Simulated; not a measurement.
Reaction (redistribution): `[AlH2][SiH2][GeH3]` + `NC[SeH]` → `NC[SiH2][GeH3]` + `[AlH2][SeH]`

Program: an electronic-structure code. Geometries: PBE0-D4/def2-TZVP. ΔE: electronic, gas phase. CCSD(T)/CBS is the MP2 limit (def2-TZVPP, def2-QZVPP) plus CCSD(T) − MP2 in def2-TZVPP, frozen cores. Functionals use def2-TZVPP. B3LYP here is the variant with VWN-RPA as its local correlation; programs differ in this. For Ge, Se outer-core shells are correlated without core-valence functions, which leaves a few kJ/mol of doubt a bond. Scalar relativity is left out up to krypton. Each species was taken in one conformer, which may not be the lowest.

```tsv
level	ΔE (kJ/mol)	difference from CCSD(T)/CBS
PBE-D4	-132.6	16.0
r2SCAN-D4	-146.1	2.5
PBE0-D4	-139.2	9.4
B3LYP-D4	-144.0	4.6
ωB97X-V	-145.1	3.5
B2PLYP	-146.5	2.1
PBE	-131.2	17.4
B3LYP	-141.9	6.7
CCSD(T)/def2-TZVPP	-143.7	4.9
CCSD/CBS(def2)	-150.1	-1.5
CCSD(T)/CBS	-148.6	0
```

Largest T1 diagnostic among the species: 0.012.

From PBE to PBE0 (25 % exact exchange), in def2-TZVPP and without D4, ΔE moves by −6.7 kJ/mol.

CCSD(T)/CBS has its own doubt, a few kJ/mol and more with outer-core shells, so smaller differences from it don't rank the levels.

Wall-clock times of runs on species here (5 to 13 atoms): PBE-D4/def2-TZVPP single point (4 runs), 1.2 to 3.3 s each on 2 to 4 threads; PBE0-D4/def2-TZVP vibrational analysis (3 runs), 34 s to 2.7 min each on 2 threads. They ran on Arm Neoverse V1 or Arm Neoverse V2 (where recorded). Some hosts were shared, so the times are rough. The program was a development build.
